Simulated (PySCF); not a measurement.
Someone meant to run CASSCF(6,8)/6-31G (PySCF) on CH5ClGe (SMILES [CH3][GeH2][Cl]), singlet, at a GFN2-xTB geometry.

PySCF was given this input:
```python
from pyscf import gto, scf, mcscf
import numpy

mol = gto.M(
    atom='''
Ge   -0.011316    0.514277    0.202066
C    -1.931861    0.071769    0.190659
Cl    1.060266   -1.137245   -0.533968
H     0.322362    1.696816   -0.678647
H     0.513191    0.810147    1.588698
H    -2.119883   -0.799283    0.814207
H    -2.529413    0.897860    0.564003
H    -2.257498   -0.159866   -0.820875
''',
    basis='6-31g',
    charge=0,
    spin=0,
    verbose=3,
)

mf = scf.RHF(mol)
mf.kernel()
mc = mcscf.CASSCF(mf, 60, 6)
mc.fix_spin_(ss=0.0)
mc.kernel()
occ = numpy.linalg.eigvalsh(mc.fcisolver.make_rdm1(mc.ci, mc.ncas, mc.nelecas))[::-1]
ss = mc.fcisolver.spin_square(mc.ci, mc.ncas, mc.nelecas)[0]
print('natural occupations', occ.round(4), ' <S^2>', round(ss, 4))
```

What the program printed (banner, timings and long lists left out):

```
converged SCF energy = -2575.28094950496
Traceback (most recent call last):
  File "input.py", line 25, in <module>
  File "site-packages/pyscf/mcscf/mc1step.py", line 870, in kernel
  File "site-packages/pyscf/mcscf/casci.py", line 878, in check_sanity
AssertionError
```

Task: What went wrong, and how is it mended?

Result: The active space reaches past the basis. The run stops with an error: `AssertionError`. Mend: 8 orbitals.
```diff
 mf.kernel()
-mc = mcscf.CASSCF(mf, 60, 6)
+mc = mcscf.CASSCF(mf, 8, 6)
 mc.fix_spin_(ss=0.0)
```
The mended run converges to -2575.31659 Eh.
